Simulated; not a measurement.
Consider the redistribution: `C[CH](O)[SnH3]` + `[SiH3]OCS` → `SC[O][SnH3]` + `CC(O)[SiH3]`.

Calculated with an electronic-structure code (gas phase, PBE0-D4/def2-TZVP geometries, no zero-point term in ΔE). CBS: MP2 limit from def2 TZ/QZ plus the TZ coupled-cluster correction, frozen cores. Elements past krypton have def2 core potentials. For Sn outer-core shells are correlated without core-valence functions, which leaves a few kJ/mol of doubt a bond. Each species was taken in one conformer, which may not be the lowest.

| species | CCSD(T)/CBS(def2) energy (Eh) |
| --- | --- |
| `C[CH](O)[SnH3]` | -370.07978 |
| `[SiH3]OCS` | -803.70247 |
| `SC[O][SnH3]` | -728.61399 |
| `CC(O)[SiH3]` | -445.15454 |

Problem. Work out ΔE.

Solution. ΔE = (-728.61399) + (-445.15454) − (-370.07978) − (-803.70247) = 0.01372 Eh = +36.0 kJ/mol.

Largest T1 diagnostic among the species: 0.014.

In def2-TZVPP, CCSD(T) changes the Hartree–Fock value by −7.5 kJ/mol (the triples alone add −3.1 kJ/mol) and MP2 changes it by −5.4 kJ/mol. The D4 term adds −3.8 kJ/mol with B3LYP and −1.9 kJ/mol with PBE0; it sums over pairs of atoms, weighted by their polarisabilities, and B3LYP, whose exchange is more repulsive, gets the larger term.

B3LYP here is the variant with VWN-RPA as its local correlation; programs differ in this.

Wall times of runs on species here (10 to 12 atoms): PBE0-D4/def2-TZVPP single point (4 runs), 2.4 to 2.9 s each; CCSD(T)/def2-TZVPP single point (4 runs), 63 s to 3.2 min each. They ran on 2 to 4 threads of various Arm Neoverse and Intel Xeon processors. The hosts were shared with other jobs. The program was a development build.
